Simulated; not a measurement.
Reactions of C2H6ClFSi, SMILES `C[SiH](F)CCl`.

Program: an electronic-structure code. Geometries: PBE0-D4/def2-TZVP. ΔE: electronic, gas phase. CCSD(T)/CBS is the MP2 limit (def2-TZVPP, def2-QZVPP) plus CCSD(T) − MP2 in def2-TZVPP, frozen cores. This one scheme is used for every species. DFT in def2-TZVPP. For Se outer-core shells are correlated without core-valence functions, which leaves a few kJ/mol of doubt a bond. Scalar relativity is left out up to krypton. Each species was taken in one conformer, which may not be the lowest. Close contacts that the SMILES don't draw, and that count in the energies: Al···Cl 2.46 Å in `Cl[CH2][AlH][Cl]`.

```csv
reaction,HF/CBS(def2) (kcal/mol),MP2/CBS(def2) (kcal/mol),ωB97X-V (kcal/mol),CCSD/CBS(def2) (kcal/mol)
`C[SiH](F)CCl` + H₂Se → `C[SiH](F)[SeH]` + `CCl`,-17.3,-17.9,-16.0,-16.8
`C[SiH](F)CCl` + `N#[C][AlH][Cl]` → `C[SiH](F)C#N` + `Cl[CH2][AlH][Cl]`,5.4,3.8,4.0,4.3
`C[SiH](F)CCl` + HCl → `C[SiH](F)Cl` + `CCl`,-30.2,-27.3,-26.6,-26.7
`C[SiH](F)CCl` + `C=C=[CH][ZnH]` → `C[SiH](F)[ZnH]` + `C=C=CCCl`,9.0,12.5,9.4,9.7
`C[SiH](F)CCl` + `BPB(F)Cl` → `BP[SiH](C)F` + `FB(Cl)CCl`,-1.5,-0.3,-0.7,-1.0
`C[SiH](F)CCl` + `O[SiH2][SiH2][SeH]` → `O[SiH](F)CCl` + `C[SiH2][SiH2][SeH]`,-6.1,-5.5,-5.4,-5.7
`C[SiH](F)CCl` + `CC(O)(F)S` → `C[SiH](S)CCl` + `CC(O)(F)F`,10.7,13.4,10.5,12.6
`C[SiH](F)CCl` + `O=C=C(O)Cl` → `C[SiH](Cl)CCl` + `O=C=C(O)F`,15.8,18.2,14.5,16.4
`C[SiH](F)CCl` + HCl → `ClCCl` + `C[SiH2]F`,15.8,18.0,17.2,18.0
`C[SiH](F)CCl` + `C=NC[SiH2]C` → `C=N[SiH](F)CCl` + `CC[SiH2]C`,-15.3,-12.2,-11.5,-12.5
```

(1) Give the CCSD(T)/CBS values in the same order. (An estimate is asked.)

Largest T1 diagnostic: 0.016, for `O=C=C(O)F`.

Answers

(1) The calculation gave: -16.8, 3.8, -26.3, 10.1, -0.9, -5.6, 12.6, 16.5, 18.0, -12.0 kcal/mol.

Wall times of runs on species here (2 to 14 atoms): PBE0-D4/def2-TZVPP single point (29 runs), 0.2 to 8.1 s each on 2 to 4 threads; CCSD(T)/def2-QZVPP single point (5 runs), 0.95 to 28 s each on 2 to 4 threads, plus one NVIDIA H100 GPU for one of the runs; PBE0-D4/def2-TZVP relaxation (29 runs), 0.65 s to 2.5 min each on 2 to 4 threads; PBE0-D4/def2-TZVP vibrational analysis (20 runs), 1.5 s to 3.3 min each on 2 to 4 threads. They ran on various AMD EPYC, Arm Neoverse and Intel Xeon processors (where recorded). Some hosts and some GPUs were shared, and the program was a development build.
